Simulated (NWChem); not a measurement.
```tsv
	SMILES	formula	geometry optimised at
A	C#CCNC	C4H7N	PBE-D3(BJ)/def2-SVP
B	CC[Te]S	C2H6STe	PBE0/def2-SVP
C	[F][In]([F])[I]	InIF2	PBE0/def2-SVP
D	[BeH][SiH3]	BeSiH4	PBE0/def2-SVP
```

**Question.** Rank by dipole moment, lowest first, as NWChem gives it at BLYP/def2-SVP; def2 core potentials past Kr. Flexible species stand in one conformer each, which need not be the lowest.

**Answer.** D (0.29 D), A (1.27 D), B (1.64 D), C (2.12 D)
